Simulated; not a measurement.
Species: Au II. Configuration: [Xe] 4f14 5d(3/2: 3, 5/2: 6) 6s1 (not the ground configuration). Method: Dirac Kohn-Sham, PBE, spin-unpolarised, spherical densities, finite nucleus; Fermi nuclear charge, rms radius 5.4371 fm; computed with a radial shooting solver on a logarithmic mesh with Libxc functionals.

Unscreened Slater integrals over Kohn-Sham orbitals (hartree). Large and small components are both included.

\begin{tabular}{lr}
integral & value \\ \hline
F0(6s1/2,6s1/2) & 0.35097 \\
F0(6s1/2,5d5/2) & 0.41367 \\
G2(6s1/2,5d5/2) & 0.10397 \\
F0(6s1/2,5d3/2) & 0.41706 \\
G2(6s1/2,5d3/2) & 0.095396 \\
F0(6s1/2,5p3/2) & 0.43665 \\
G1(6s1/2,5p3/2) & 0.034312 \\
F0(5d5/2,5d5/2) & 0.58409 \\
F2(5d5/2,5d5/2) & 0.29890 \\
F4(5d5/2,5d5/2) & 0.19659 \\
F0(5d5/2,5d3/2) & 0.59560 \\
F2(5d5/2,5d3/2) & 0.30492 \\
G2(5d5/2,5d3/2) & 0.30448 \\
G4(5d5/2,5d3/2) & 0.20050 \\
F0(5d5/2,5p3/2) & 0.67230 \\
F2(5d5/2,5p3/2) & 0.32925 \\
G1(5d5/2,5p3/2) & 0.39690 \\
G3(5d5/2,5p3/2) & 0.24479 \\
F0(5d3/2,5d3/2) & 0.60784 \\
F2(5d3/2,5d3/2) & 0.31196 \\
F0(5d3/2,5p3/2) & 0.69025 \\
F2(5d3/2,5p3/2) & 0.34397 \\
G1(5d3/2,5p3/2) & 0.42214 \\
G3(5d3/2,5p3/2) & 0.26049 \\
F0(5p3/2,5p3/2) & 0.81902 \\
F2(5p3/2,5p3/2) & 0.44075 \\
\end{tabular}

Run time: the calculation behind this took 0.18 s of wall time on one thread (processor not recorded).
